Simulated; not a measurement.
## Worked example: the step energy

An elementary step of CH₇AlN₂, closed shell (CH₇AlN₂ ([CH3][Al]([NH2])[NH2]) → CH₄AlN ([CH3][Al][NH]) + NH₃ (still joined by a long Al–N bond); Al–N, N–H broken or loosened, N–H formed or tightened). “Start” and “end” are the PBE0-D4/def2-TZVP structures reached by relaxing down either side of its saddle point, with the molecules still in contact.

Basis: def2-TZVPP and def2-QZVPP; cores frozen in the correlated methods.

Energies in eV:

| quantity | end | start |
| --- | --- | --- |
| Hartree–Fock, triple zeta (X = 3) | -10689.25741 | -10692.03889 |
| Hartree–Fock, quadruple zeta (X = 4) | -10689.67288 | -10692.46251 |
| MP2 correlation, X = 3 | -19.37526 | -18.85985 |
| MP2 correlation, X = 4 | -20.70031 | -20.18570 |
| CCSD(T) correlation, X = 3 | -21.01995 | -20.53419 |

Question: Work out the step energy at the basis limit: extrapolate Hartree–Fock as E(X) = E∞ + A exp(−7.88 √X) and the MP2 correlation as E(X) = E∞ + B X^−2.97 (the exponents that Neese and Valeev fitted for def2-TZVPP and QZVPP), then add CCSD(T) − MP2 in triple zeta.

Answer: Each step is linear, so take the differences first (end − start): Hartree–Fock 2.78148 (X = 3) and 2.78963 (X = 4); MP2 correlation -0.51541 and -0.51461; CCSD(T) correlation -0.48576.
Two points give E∞ = E(4) + w [E(4) − E(3)], with w = 1/(exp(7.88 (2 − √3)) − 1) = 0.1377 for Hartree–Fock and w = 1/((4/3)^2.97 − 1) = 0.7407 for the correlation.
Hartree–Fock: 2.78963 + 0.1377 × 0.00815 = 2.7908 eV.
MP2 correlation: -0.51461 + 0.7407 × 0.00080 = -0.5140 eV.
CCSD(T) − MP2: -0.48576 − (-0.51541) = 0.0297 eV.
Sum: 2.7908 + (-0.5140) + 0.0297 = 2.3065 eV, or 53.19 kcal/mol. Plain CCSD(T) in triple zeta gives 2.2957 eV, so the larger basis shifts the result by 0.0108 eV.

T1 diagnostic: at most 0.018.

Labels in which every atom is bracketed show which atoms are joined, not bond orders.

For scale, one of the runs: CCSD(T)/def2-TZVPP, 233 basis functions, launched by `dft run in.yaml --threads 4 --pin off --events-out ev --progress --plain --max-ram 9574MiB`. The run took 88 s on 4 CPU threads of an Intel Xeon (shared host), with 4.1 GiB of host memory at its peak.
